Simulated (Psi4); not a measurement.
Here is a job for Psi4.
```
memory 2 GB

molecule {
0 2
  C     0.10210539    0.67520826    0.00485216
  C     1.34731481    1.04507097    0.01187153
  Cl   -0.73486159   -0.75123729   -0.00767688
  H     2.19266263    0.35806744    0.01041576
  H     1.60346329    2.09129104    0.01974902
}

set basis def2-svp
set reference uhf

energy('mp2')
print_variables()
```

Problem. Predict the SCF-reference <S^2> from MP2/def2-SVP (Psi4).

Solution. 0.942

Problem. Estimate the number of basis functions that MP2/def2-SVP returns for this input.

Solution. 56

Problem. What is the computed nuclear repulsion energy (MP2/def2-SVP)?

Solution. 81.4374 Eh

Problem. Give the MP2 correlation energy at the level MP2/def2-SVP.

Solution. -0.3743 Eh

Problem. Predict the total energy from MP2/def2-SVP.

Solution. -536.4788 Eh

These values belong to the state on which the SCF converged, which isn't shown to be the lowest.
